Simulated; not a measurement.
Cost and result for the atomization energy of `O=C[SiH2][SnH2][OH]` (11 atoms, 10 bonds).

```xyz
11

O     0.715   -1.938   -0.499
C     1.278   -1.361    0.400
Si    0.794    0.434    0.938
Sn   -1.367    0.931   -0.367
O    -1.121    0.018   -2.092
H     2.109   -1.879    0.932
H     1.939    1.311    0.569
H     0.668    0.447    2.423
H    -1.614    2.566   -0.775
H    -2.744    0.285    0.417
H    -0.656   -0.813   -1.946
```

Total charge 0; spin multiplicity 1. Correlated methods include outer-core shells of Sn, which these sets cover unevenly. Sn takes the def2 core potential. Geometry: relaxed with PBE0-D4/def2-TZVP. It is one conformer, not always the lowest. Program: an electronic-structure code. All runs use 4 threads of an Arm Neoverse V2 on a shared host. Times are those of one run each, without the atoms' runs, and a repeat can differ threefold. Electronic energies, without spin–orbit coupling; frozen cores. CCSD(T)/CBS adds CCSD(T) − MP2 in def2-TZVPP to the MP2 limit, and its time is that of the two runs behind it. T1 = 0.015. With those shells the extrapolation isn't a true limit.

CCSD(T)/CBS is a level of theory with its own doubt, some kJ/mol a heavy atom from the limit and from the frozen cores, so smaller differences don't rank the functionals.

```tsv
level	functions	wall time
LDA (SPW92)/def2-TZVPP	269	1.4 s
PBE-D4/def2-TZVPP (with forces)	269	2.5 s
PBE0-D4/def2-TZVPP	269	3.1 s
BHLYP-D4/def2-TZVPP	269	3.3 s
CAM-B3LYP-D4/def2-TZVPP	269	3.7 s
r2SCAN-D4/def2-TZVPP (with forces)	269	4.5 s
ωB97X-V/def2-TZVPP	269	7.5 s
CCSD(T)/def2-SVP	116	9 s
B97M-V/def2-TZVPP	269	9.5 s
ωB97M-V/def2-TZVPP (with forces)	269	12 s
MP2/def2-QZVPP	503	22 s
CCSD(T)/def2-TZVPP	269	4.6 min
CCSD(T)/CBS(def2)	–	5 min
```

Q: What atomization energy does each give, and how far from CCSD(T)/CBS? (Best estimate.)

A: Computed: 
| level | atomization (kcal/mol) | difference from CCSD(T)/CBS | per bond |
| --- | --- | --- | --- |
| LDA (SPW92)/def2-TZVPP | 990.3 | 128.7 | 12.9 |
| PBE-D4/def2-TZVPP (with forces) | 870.2 | 8.6 | 0.9 |
| PBE0-D4/def2-TZVPP | 847.7 | -13.9 | -1.4 |
| BHLYP-D4/def2-TZVPP | 820.9 | -40.7 | -4.1 |
| CAM-B3LYP-D4/def2-TZVPP | 857.3 | -4.3 | -0.4 |
| r2SCAN-D4/def2-TZVPP (with forces) | 856.3 | -5.3 | -0.5 |
| ωB97X-V/def2-TZVPP | 862.1 | 0.5 | 0.0 |
| CCSD(T)/def2-SVP | 795.1 | -66.5 | -6.6 |
| B97M-V/def2-TZVPP | 862.5 | 0.9 | 0.1 |
| ωB97M-V/def2-TZVPP (with forces) | 856.3 | -5.3 | -0.5 |
| MP2/def2-QZVPP | 859.2 | -2.4 | -0.2 |
| CCSD(T)/def2-TZVPP | 834.1 | -27.5 | -2.8 |
| CCSD(T)/CBS(def2) | 861.6 | 0.0 | 0.0 |

Leaving LDA and LC-ωPBE aside and taking each functional with its dispersion term where it has one, the values spread over 49.2 kcal/mol, from BHLYP-D4 to PBE-D4. LDA lies +126.3 kcal/mol from PBE without D4, its usual overbinding. From BLYP to BHLYP (50 % exact exchange), in def2-TZVPP and without D4, the atomization energy moves by −30.7 kcal/mol: exact exchange takes away binding that semilocal exchange gives to molecules. At CCSD(T), def2-SVP lies −66.4 kcal/mol from the extrapolated value and def2-TZVPP −27.5 kcal/mol: correlation converges slowly with the basis, and small sets miss more of it in the bonded molecule than in its fragments.

Spin–orbit coupling would lower the free Sn atoms strongly, and the atomization energy with them, by more than many differences here. For some Ge, Se and Sn compounds the MP2-based and the directly extrapolated limit differ by 10 to 25 kJ/mol.
